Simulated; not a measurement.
Co(GeMe3)(CO)4 (C₇H₉CoGeO₄), relaxed as a singlet with RKS r2SCAN-D4/def2-SVP, starting from the GFN2-xTB geometry. Force threshold 0.03 eV/Å.

The restricted singlet is unstable towards broken spin symmetry in Hartree–Fock (as tested in another run); at r2SCAN-D4/def2-SVP this wasn't settled.

Start:

```tsv
atom	x (Å)	y (Å)	z (Å)
Co1	1.841	0.192	-0.057
Ge2	-0.656	-0.068	0.021
C3	-1.259	-1.024	1.668
C4	-1.590	1.699	-0.001
C5	-1.350	-1.109	-1.537
H6	-2.339	-1.137	1.630
H7	-1.007	-0.468	2.566
H8	-0.816	-2.012	1.740
H9	-1.291	2.319	0.839
H10	-1.388	2.243	-0.918
H11	-2.661	1.529	0.066
H12	-1.089	-0.639	-2.481
H13	-0.963	-2.123	-1.540
H14	-2.433	-1.158	-1.469
C15	3.596	0.394	-0.100
O16	4.729	0.532	-0.131
C17	1.761	-1.602	-0.067
O18	1.627	-2.737	-0.072
C19	1.523	1.031	1.497
O20	1.242	1.541	2.481
C21	1.433	1.039	-1.587
O22	1.091	1.557	-2.547
```

| step | energy (eV) | largest force component (eV/Å) | SCF passes |
| --- | --- | --- | --- |
| 1 | -109711.0366 | 1.399 | 32 |
| 2 | -109711.1652 | 0.488 | 23 |
| 3 | -109711.1955 | 0.201 | 24 |
| 4 | -109711.1993 | 0.199 | 23 |
| 5 | -109711.2073 | 0.025 | 25 |

Force components are those of the run's own axes.

End:

```xyz
22

Co    1.7318    0.1822   -0.0521
Ge   -0.7118   -0.0747    0.0215
C    -1.2125   -1.0312    1.6561
C    -1.5482    1.6968    0.0113
C    -1.3028   -1.0922   -1.5447
H    -2.3081   -1.1520    1.6812
H    -0.9030   -0.4709    2.5505
H    -0.7511   -2.0293    1.6848
H    -1.2279    2.2880    0.8817
H    -1.2920    2.2475   -0.9057
H    -2.6434    1.5782    0.0532
H    -1.0291   -0.5753   -2.4762
H    -0.8567   -2.0975   -1.5521
H    -2.3998   -1.1971   -1.5127
C     3.4980    0.3702   -0.1045
O     4.6385    0.4919   -0.1382
C     1.6537   -1.5861   -0.0300
O     1.6088   -2.7375   -0.0164
C     1.4199    1.0412    1.4639
O     1.2230    1.6005    2.4520
C     1.3333    1.0056   -1.5676
O     1.0797    1.5418   -2.5557
```

By distances, no bond broke or formed. The bond that changes most is Co1–Ge2, from 2.51 to 2.46 Å (atoms count from 1).

No frequencies were taken in this run, so the end may be a saddle point.

It took 12 s on 2 threads of AMD EPYC 7R13 on a shared host and a share (18 GiB) of an NVIDIA H100 80GB HBM3, peak host memory 0.91 GiB.
